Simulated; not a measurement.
Values are calculated unless marked as measured or tabulated.
Initial-state core-level shifts of the uranium ion U+ when its valence configuration changes from [Rn] 5f3 7s2. Code: a radial shooting solver on a logarithmic mesh with Libxc functionals. Model: scalar-relativistic Kohn-Sham, PBE, spin-polarised, spherical densities, point nucleus; open shells are filled with parallel spins first (spin-orbit coupling, left out, can overturn this in heavy ions). Shifts are changes of the shell-averaged eigenvalues in eV (positive: less bound).

valence,1s,3p,4f,5d
5f2 7s2 7p1,-7.610,-8.253,-8.193,-7.635
5f4 7s1,+5.304,+5.793,+5.773,+5.457
5f3 7s1.5 7p0.5,-0.670,-0.670,-0.670,-0.662
5f2.5 7s2 7p0.5,-3.722,-4.026,-4.001,-3.751
5f3 7s1 7p1,-1.274,-1.276,-1.276,-1.261
5f5,+9.181,+10.029,+10.012,+9.539
5f1 7s2 7p2,-15.817,-17.233,-17.064,-15.712
5f3.5 7s0.5 7p1,+1.497,+1.774,+1.758,+1.575
5f3.5 7s1.5,+2.798,+3.064,+3.050,+2.865

Run times: 10 timed runs behind this took 0.49 to 0.52 s of wall time each (median 0.52 s), on one thread (processor not recorded).
